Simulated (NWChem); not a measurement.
```json
[
 {"": "A", "SMILES": "FB(I)I", "formula": "BI2F", "geometry optimised at": "PBE0/def2-SVP"},
 {"": "B", "SMILES": "[O]=[W](=[S])([Cl])[Cl]", "formula": "WSOCl2", "geometry optimised at": "PBE0/def2-SVP"},
 {"": "C", "SMILES": "[SH][SnH]", "formula": "SnH2S, singlet", "geometry optimised at": "PBE0/def2-SVP"},
 {"": "D", "SMILES": "[F][In]", "formula": "InF, singlet", "geometry optimised at": "PBE0/def2-SVP"}
]
```

Task: Rank by dipole moment, lowest first, as NWChem gives it at B97-2/def2-SVP; def2 core potentials past Kr.

Result: A (0.36 D), B (1.33 D), C (1.91 D), D (2.89 D)
